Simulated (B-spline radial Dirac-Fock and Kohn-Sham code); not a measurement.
Cm³⁺: K-LL lines in intermediate coupling

System: the Cm³⁺ ion, [Rn] 5f7, inside a Watson sphere of charge -3 and radius 2.7 Å (a model of the Madelung potential; inside it an electron's potential energy is raised by 16.0 eV).

Input file task.json (cfg lists n, l and occupation; rrms is the nuclear radius in fm):

```json
{"items": [{
  "Z": 96,
  "q": 3,
  "cfg": [[1, 0, 2], [2, 0, 2], [2, 1, 6], [3, 0, 2], [3, 1, 6], [3, 2, 10], [4, 0, 2], [4, 1, 6], [4, 2, 10], [4, 3, 14], [5, 0, 2], [5, 1, 6], [5, 2, 10], [5, 3, 7], [6, 0, 2], [6, 1, 6]],
  "A": 247,
  "rrms": 5.8153,
  "watson": [-3, 2.7],
  "do": ["binding", "quiet", "double"]
}]}
```

Run with: `python xray_run.py task.json out`

These are calculated numbers from an atomic code on a B-spline grid; the model is Dirac-Fock (average of configuration) total-energy differences with a finite nucleus, the Breit interaction including its frequency dependence, and self-energy and vacuum-polarisation corrections. The two-hole levels come from diagonalising the Coulomb interaction among the jj configurations; intensities are independent-particle Coulomb rates. Kinetic energies are from the vacuum level. The model has no electron correlation. Open outer shells are spectators and are not coupled to the holes. The rates lack the Breit term, which in heavy atoms raises K-L1L1 and K-L1L2. Labels follow the leading weight; the literature often keeps the label of the LS limit.

```
kinetic energy (eV)  J  leading jj holes (weight)  leading LS term (weight)  intensity (%)
            78795.4  0                L1L1 (1.00)                ¹S0 (1.00)           16.8
            79675.0  1                L1L2 (1.00)                ³P1 (0.65)           24.4
            79732.2  0                L1L2 (1.00)                ³P0 (1.00)            4.6
            80446.0  0                L2L2 (1.00)                ³P0 (0.66)            2.3
            84345.7  1                L1L3 (1.00)                ¹P1 (0.65)           10.2
            84461.8  2                L1L3 (1.00)                ³P2 (1.00)            3.2
            85217.6  2                L2L3 (1.00)                ¹D2 (0.67)           29.4
            85251.0  1                L2L3 (1.00)                ³P1 (1.00)            0.2
            89885.6  0                L3L3 (1.00)                ¹S0 (0.66)            0.8
            89954.8  2                L3L3 (1.00)                ³P2 (0.67)            8.0
```

The strongest line, by its leading LS label ¹D2, lies at 85217.6 eV. The mean weight of the leading component is 1.00 in jj and 0.80 in LS coupling, so jj labels describe these levels better.
